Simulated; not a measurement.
Values are calculated unless marked as measured or tabulated.
Ac III, configuration [Rn] 7s1. Code: a radial shooting solver on a logarithmic mesh with Libxc functionals. Model: Dirac Kohn-Sham, PBE, spin-unpolarised, spherical densities, finite nucleus; Fermi nuclear charge, rms radius 5.6697 fm. Some entries of the table are withheld. Estimate them.

orbital  occ.  eigenvalue (hartree)  <r^2> (bohr^2)
1s1/2       2             -3923.766       0.0002874
2s1/2       2             -724.0780        0.004257
2p1/2       2             -698.0287        0.002951
2p3/2       4             -578.6132        0.004120
3s1/2       2             -180.9178         0.02752
3p1/2       2             -168.9602         0.02479
3p3/2       4             -141.6942         0.03097
3d3/2       4             -122.3147         0.02335
3d5/2       6             -116.6885         0.02500
4s1/2       2             -45.33009          0.1288
4p1/2       2             -39.97492          0.1290
4p3/2       4             -32.99083          0.1575
4d3/2       4                   (1)          0.1587
4d5/2       6                   (2)          0.1680
4f5/2       6             -11.70460             (3)
4f7/2       8             -11.37842             (4)
5s1/2       2             -10.11974          0.5718
5p1/2       2                   (5)          0.6284
5p3/2       4                   (6)          0.7696
5d3/2       4                   (7)           1.015
5d5/2       6                   (8)           1.079
6s1/2       2              -1.99332           2.845
6p1/2       2                   (9)           3.591
6p3/2       4                  (10)           4.517
7s1/2       1              -0.53769           15.30

Answer. 
(1) 4d3/2 eigenvalue (hartree): -24.33767
(2) 4d5/2 eigenvalue (hartree): -23.04259
(3) 4f5/2 <r^2> (bohr^2): 0.1665
(4) 4f7/2 <r^2> (bohr^2): 0.1714
(5) 5p1/2 eigenvalue (hartree): -8.10108
(6) 5p3/2 eigenvalue (hartree): -6.53483
(7) 5d3/2 eigenvalue (hartree): -3.58256
(8) 5d5/2 eigenvalue (hartree): -3.35565
(9) 6p1/2 eigenvalue (hartree): -1.42897
(10) 6p3/2 eigenvalue (hartree): -1.17513

Cost: the run behind this needed 0.24 s on one thread (processor not recorded).
